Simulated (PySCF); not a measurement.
Screening by computed properties: pick the candidate that meets the target.

All species are isolated and taken at one optimised geometry, non-relativistic unless stated. Electronic properties by PySCF.

Dipoles, sizes and rotational constants follow the conformer. The torsions of the flexible species, by atom-mapped SMILES:
- `[CH2:1]=[CH:2]/[CH:3]=[CH:4]\[C:5]([F:6])([F:7])[C:8]([F:9])([F:10])[F:11]`: C1–C2–C3–C4 179°, C3–C4–C5–F6 158°, C4–C5–C8–F9 63°
- `[CH3:1][C@@H:2]([CH2:3][F:4])[C@H:5]1[C@H:6]([F:7])[C@@H:8]1[F:9]`: C1–C2–C3–F4 -168°, C1–C2–C5–C6 94°
- `[CH2:1]=[CH:2][c:3]1[cH:4][cH:5][c:6]([C:7]#[N:8])[c:9]([Cl:10])[cH:11]1`: C1–C2–C3–C4 0°
- `[CH3:1][C:2]1([CH3:3])[CH2:4][C@:5]1([F:6])[C:7](=[O:8])[Cl:9]`: C4–C5–C7–O8 -25°
- `[CH3:1][O:2][C@@H:3]1[CH2:4][C@:5]1([Cl:6])/[CH:7]=[CH:8]/[F:9]`: C1–O2–C3–C4 157°, C4–C5–C7–C8 143°
- `[CH2:1]=[CH:2][C@@:3]1([O:4][CH3:5])[CH2:6][C@H:7]1[C:8](=[O:9])[F:10]`: C1–C2–C3–O4 16°, C2–C3–O4–C5 77°, C6–C7–C8–O9 22°
- `[CH3:1][C:2](=[O:3])[O:4]/[CH:5]=[C:6](\[F:7])[CH2:8][Cl:9]`: C1–C2–O4–C5 -177°, C2–O4–C5–C6 -178°, C5–C6–C8–Cl9 86°

Task: Wanted: smallest rotational constant below 0.75 GHz (GFN2-xTB) and HOMO energy above -7.4 eV (PBE0/pcSseg-1), at GFN2-xTB geometries. Which candidate meets both?
A. `C(C(F)(F)/C=C\C=C)(F)(F)F`
B. `C=Cc1ccc(C#N)c(Cl)c1`
C. `C[C@@H](CF)[C@H]1[C@H](F)[C@@H]1F`
D. `CC1(C)C[C@]1(F)C(=O)Cl`

Result: B. Computed values:
```
                          species  smallest rotational constant  HOMO energy
             C=Cc1ccc(C#N)c(Cl)c1                     0.467 GHz     -7.34 eV
        C(C(F)(F)/C=C\C=C)(F)(F)F                     0.709 GHz     -7.55 eV
C[C@@H](CF)[C@H]1[C@H](F)[C@@H]1F                     0.800 GHz     -7.97 eV
           CC1(C)C[C@]1(F)C(=O)Cl                     0.863 GHz     -8.31 eV
```

Task: Wanted: HOMO–LUMO gap between 6 eV and 8 eV (PBE0/pcSseg-1) and dipole moment above 3.7 D (PBE0/pcSseg-1), at GFN2-xTB geometries. Which candidate meets both?
A. `CC(=O)O/C=C(\F)CCl`
B. `CO[C@@H]1C[C@]1(Cl)/C=C/F`
C. `C[C@@H](CF)[C@H]1[C@H](F)[C@@H]1F`
D. `C=CC1=CC(Cl)=C(C#N)C=C1`
E. `[C@@H]1([C@@](C=C)(C1)OC)C(F)=O`
F. `C(/C(C(F)(F)F)(F)F)=C/C=C`

Result: E. Computed values:
```csv
species,HOMO–LUMO gap,dipole moment
C=CC1=CC(Cl)=C(C#N)C=C1,5.03 eV,5.68 D
C(/C(C(F)(F)F)(F)F)=C/C=C,5.82 eV,2.85 D
CC(=O)O/C=C(\F)CCl,6.37 eV,1.93 D
[C@@H]1([C@@](C=C)(C1)OC)C(F)=O,6.77 eV,3.95 D
CO[C@@H]1C[C@]1(Cl)/C=C/F,7.06 eV,1.66 D
C[C@@H](CF)[C@H]1[C@H](F)[C@@H]1F,9.09 eV,3.45 D
```

Time and hardware: 7 timed runs behind this (PBE0/pcSseg-1 NMR shielding; inputs of 15 to 19 atoms) needed 32 to 71 s of wall time each (median 41 s), on one thread of various Arm Neoverse processors (where recorded). Some hosts were shared with other jobs.
